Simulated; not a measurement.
Values are calculated unless marked as measured or tabulated.
Species: Fl. Configuration: [Rn] 5f14 6d10 7s2 7p2 (a chosen configuration; the ground configuration is not known). Level of theory: Dirac Kohn-Sham, PBE, spin-unpolarised, spherical densities, finite nucleus; open shells fill j = l - 1/2 first; Fermi nuclear charge, rms radius 6.1 fm (estimated from 0.836 A^(1/3) + 0.57 fm) (a radial shooting solver on a logarithmic mesh with Libxc functionals).

Unscreened Slater integrals over Kohn-Sham orbitals (eV). Large and small components are both included. Empty in this configuration: 7p3/2.

integral,value
"F0(7p1/2,7p1/2)",8.7499
"F0(7p1/2,6d5/2)",10.525
"G3(7p1/2,6d5/2)",2.3154
"F0(7p1/2,7s1/2)",9.7036
"G1(7p1/2,7s1/2)",6.2657
"F0(7p1/2,6d3/2)",10.675
"G1(7p1/2,6d3/2)",2.7376
"F0(7p1/2,7p3/2)",6.6540
"G2(7p1/2,7p3/2)",2.6632
"F0(6d5/2,6d5/2)",15.224
"F2(6d5/2,6d5/2)",8.0569
"F4(6d5/2,6d5/2)",5.3962
"F0(6d5/2,7s1/2)",12.495
"G2(6d5/2,7s1/2)",4.4948
"F0(6d5/2,6d3/2)",15.788
"F2(6d5/2,6d3/2)",8.3419
"G2(6d5/2,6d3/2)",8.2869
"G4(6d5/2,6d3/2)",5.5661
"F0(6d5/2,7p3/2)",7.2573
"F2(6d5/2,7p3/2)",1.9564
"G1(6d5/2,7p3/2)",0.80606
"G3(6d5/2,7p3/2)",0.62332
"F0(7s1/2,7s1/2)",11.092
"F0(7s1/2,6d3/2)",12.759
"G2(7s1/2,6d3/2)",3.9322
"F0(7s1/2,7p3/2)",7.0136
"G1(7s1/2,7p3/2)",2.4010
"F0(6d3/2,6d3/2)",16.427
"F2(6d3/2,6d3/2)",8.7407
"F0(6d3/2,7p3/2)",7.3027
"F2(6d3/2,7p3/2)",1.7885
"G1(6d3/2,7p3/2)",0.57636
"G3(6d3/2,7p3/2)",0.48029
"F0(7p3/2,7p3/2)",5.6126
"F2(7p3/2,7p3/2)",2.8623

Time and hardware: the calculation behind this took 0.23 s of wall time on one thread (processor not recorded).
